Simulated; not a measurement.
A geometry optimisation was started from the structure below. Ammonium (intended: SMILES [NH4+]), every atom displaced at random, sigma 0.30 A.

```xyz
5

N      0.4017     0.2353     0.0664
H     -1.0664    -0.3315    -0.7152
H      0.0561     0.8963    -0.1624
H     -0.3719    -0.4198     1.1117
H      0.9805    -0.3803    -0.3006
```
Charge +1, spin multiplicity 1.

Task: What does the optimisation end at, by frozen-core CCSD(T)/6-31G*, restricted as run?

Result: After 5 energy evaluations the energy has fallen by 8.31 eV and the intended bonds are there. Against the start: Newly counted as bonds: N1–H2 (1.76 → 1.03 Å), N1–H4 (1.46 → 1.03 Å). The end point (Td): minimum.

Final geometry:
```xyz
5

N      0.0000     0.0000    -0.0001
H     -0.7478    -0.3323    -0.6269
H      0.0637     1.0272    -0.0558
H     -0.2144    -0.2788     0.9688
H      0.8985    -0.4160    -0.2862
```

Bonds are judged by distance (1.2 times the sum of covalent radii, 1.32 for bridging hydrogen, 1.5 where pieces are held stiffly; atoms across a flat four-ring of two O, N, S or halogen bridges, and doubly bridged s-block atoms, are not joined).
